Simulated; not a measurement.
Correlation energies from several functionals, in hartree. Species: Hf4+ [Xe] 4f14; I2+ [Kr] 4d10 5s2 5p3; Fr+ [Rn]; Si3+ [Ne] 3s1; Eu [Xe] 4f7 6s2. Calculated with a radial shooting solver on a logarithmic mesh with Libxc functionals: non-relativistic Kohn-Sham, PBE, spin-polarised, spherical densities, point nucleus. Every spin shell is full or empty, so the densities are truly spherical. Functionals are evaluated on that one density, not self-consistently.

| functional | Hf4+ | I2+ | Fr+ | Si3+ | Eu |
|---|---|---|---|---|---|
| PW92 | -7.1723 | -4.9535 | -9.0607 | -0.90830 | -6.1731 |
| VWN5 | -7.2024 | -4.9755 | -9.0965 | -0.91298 | -6.1993 |
| PZ | -7.1766 | -4.9502 | -9.0714 | -0.90526 | -6.1664 |
| Wigner | -3.7061 | -2.6705 | -4.6569 | -0.54706 | -3.2905 |
| PBEsol | -4.6649 | -3.1253 | -5.9942 | -0.47431 | -3.9700 |
| LYP | -3.7321 | -2.6051 | -4.6951 | -0.45522 | -3.2452 |
| P86 | -4.6798 | -3.1331 | -6.0242 | -0.45293 | -3.9854 |
| PW91 | -4.4735 | -2.9876 | -5.7486 | -0.44551 | -3.7955 |
| AM05 | -6.7451 | -4.6216 | -8.5491 | -0.81969 | -5.7796 |
| TPSS | -4.1586 | -2.7629 | -5.3592 | -0.40185 | -3.5245 |
| revTPSS | -4.1926 | -2.7947 | -5.4037 | -0.41136 | -3.5633 |
| r2SCAN | -4.2205 | -2.7756 | -5.4028 | -0.40206 | -3.5850 |
| B95 | -5.1871 | -3.3841 | -6.6693 | -0.48054 | -4.3433 |

Cost: 5 timed runs behind this took 0.19 to 0.46 s of wall time each (median 0.4 s), on one thread (processor not recorded).
